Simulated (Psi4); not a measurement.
CH5AlOS (SMILES C[O][AlH][SH]), singlet, at a GFN2-xTB geometry (such geometries of metal compounds can be far from the true shape).

The Psi4 input:
```
memory 2 GB

molecule {
0 1
  Al   -0.09873222   -0.24039754    0.66989116
  H    -0.31253931   -0.91079229    2.01439425
  O    -0.01446418   -1.20680484   -0.65290538
  C     0.04753695   -2.07984113   -1.74774659
  H     0.10735356   -1.50788457   -2.67549371
  H     0.92983405   -2.71718184   -1.66190393
  H    -0.84546548   -2.70754262   -1.77019616
  S     0.08166717    1.94135593    0.57511581
  H    -0.07184683    2.04035989    1.89248423
}

set basis def2-svp
set freeze_core true

energy('ccsd')
print_variables()
```

**Question.** What does this run give for the number of basis functions, MP2 correlation energy, nuclear repulsion energy, total energy?

**Answer.** 
| Property | Value |
|---|---|
| number of basis functions | 89 |
| MP2 correlation energy | -0.5168 Eh |
| nuclear repulsion energy | 194.0345 Eh |
| total energy | -755.4480 Eh |
